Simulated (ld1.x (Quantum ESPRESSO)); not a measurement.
# radon: variants of one TM potential

Base potential:

| Item | Value |
| --- | --- |
| Element | Rn (Z = 86) |
| Generator | ld1.x (Quantum ESPRESSO) 7.5 |
| Type | norm-conserving Troullier–Martins (Kleinman–Bylander form) |
| Functional | PBE |
| Relativity | fully relativistic |
| Frozen core | [Xe] 4f14 |
| Valence charge | 18 |
| Reference configuration | 5d10 6s2 6p6 |
| Partial waves | 6p (bound): rc 1.70 bohr; 5d (bound): rc 1.20 bohr; 6s (bound): rc 1.75 bohr |
| Local potential | the s channel |
| Core correction | Bessel-smoothed model core inside 1.20 bohr |

Open shells are filled in proportion to 2j + 1 (rel_dist='average').

All-electron outer shells of the reference configuration (PBE, scalar-relativistic, ld1.x):

```json
{"shell": "5s", "level (eV)": "-201.65", "outermost node (bohr)": "0.42", "outermost maximum (bohr)": "0.72"}
{"shell": "5p", "level (eV)": "-127.78", "outermost node (bohr)": "0.45", "outermost maximum (bohr)": "0.81"}
{"shell": "5d", "level (eV)": "-46.27", "outermost node (bohr)": "0.48", "outermost maximum (bohr)": "0.94"}
{"shell": "6s", "level (eV)": "-21.88", "outermost node (bohr)": "0.90", "outermost maximum (bohr)": "1.64"}
{"shell": "6p", "level (eV)": "-7.71", "outermost node (bohr)": "1.04", "outermost maximum (bohr)": "2.06"}
```

Cutoffs, loose and tight: the cutoffs (Ry, on a coarse ladder) from which the occupation-weighted sum of valence levels, in a spherical-Bessel basis at the reference potential, stays within 10 and 1 mRy of its value at 400 Ry. They do not see the model core or the augmentation charge, which bear on the density cutoff. Test errors are all-electron minus pseudo excitation energies from the reference, over the configurations 5d10 6s2 6p5; 5d10 6s2 6p4; 5d10 6s2 6p3; 5d10 6s2 6p2; 5d10 6s2 6p5.5; 5d10 6s1 6p6; 5d9 6s2 6p6. A dash means not determined; rows that change the core or the reference have their own tests. The largest error is taken over the tests solved by every variant that gives reliable tests at all: 5d10 6s1 6p6; 5d10 6s2 6p2; 5d10 6s2 6p3; 5d10 6s2 6p4; 5d10 6s2 6p5.5; 5d9 6s2 6p6.

A true bound ghost makes a file unfit for plane-wave use even where its test errors are small: the radial tests pick states by their node count and pass the ghost by.

| change | outcome | cutoff, loose | cutoff, tight | bound ghosts | largest test error (meV) |
| --- | --- | --- | --- | --- | --- |
| base | generated | 110 Ry | 160 Ry | none | -145 |
| core correction none | generated | 110 Ry | 160 Ry | none | -97 |
| local potential the p channel | generated, misses its reference levels by 2.80 eV | 110 Ry | 160 Ry | s | +2623 |
| functional LDA (PZ) | generated | 110 Ry | 160 Ry | none | -126 |
| scalar-relativistic | generated | 110 Ry | 160 Ry | none | -182 |
| wave 5d (bound): rc 1.20 bohr becomes 5d (bound): rc 1.42 bohr | generated | 70 Ry | 140 Ry | none | -151 |
| wave 6p (bound): rc 1.70 bohr becomes 6p (bound): rc 2.44 bohr | generated | 110 Ry | 140 Ry | none | -219 |
| all radii but the core radius scaled by about 1.41 (s 2.46, p 2.40, d 1.70 bohr) | generated | 70 Ry | 110 Ry | none | +131 |
| core [Kr] 4d10 4f14, valence charge 26; reference 5s2 5p6 5d10 6s2 6p5; waves now 5s (bound): rc 0.85 bohr; 5d (bound): rc 1.70 bohr; 5p (bound): rc 1.35 bohr; local potential the p channel; core correction none | failed: run_pseudo: Errors in PS-KS equation | – | – | – | – |
| wave 6s (bound): rc 1.75 bohr becomes 6s (bound): rc 2.16 bohr | generated | 110 Ry | 160 Ry | none | +95 |
| reference 5d10 6s2 6p4.5 | generated | 110 Ry | 160 Ry | none | -242 |

Run times: 11 timed runs behind this (1 unconverged or failed) lasted 1.1 to 2.5 s of wall time each (median 1.8 s), on one thread (processor not recorded).
